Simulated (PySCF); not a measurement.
The PySCF input:
```python
from pyscf import gto, scf

mol = gto.M(
    atom='''
F     3.10538683   -0.15570078    0.75649985
C     2.24939570   -0.20655012   -0.24534040
F     2.85028604   -0.39580561   -1.40387445
C     0.90895577   -0.08245911   -0.10117512
C    -0.29917515    0.03723748    0.02952940
C    -1.73824160    0.16156893    0.18955514
F    -2.06602999    0.47872386    1.44778435
F    -2.25393557    1.11115275   -0.60603344
F    -2.38299715   -0.97823499   -0.10942234
''',
    basis='sto-3g',
    spin=1,
    verbose=4,
)

mf = scf.UHF(mol)
mf = mf.density_fit(auxbasis='def2-universal-jkfit')
mf.kernel()
```

What is the computed Mulliken (on the basis functions themselves) charges in atom order (DF-HF/STO-3G (PySCF))?

F1 -0.12, C2 0.28, F3 -0.12, C4 -0.03, C5 -0.03, C6 0.47, F7 -0.15, F8 -0.15, F9 -0.15

Predict the dipole moment from DF-HF/STO-3G.

0.46 D

What is the nuclear repulsion energy at this geometry?

427.9234 Eh

The charges and the dipole moment belong to the UHF state on which the SCF converged. It is strongly spin-contaminated (⟨S²⟩ = 1.13, against 0.75 for a pure doublet) and isn't shown to be the lowest.
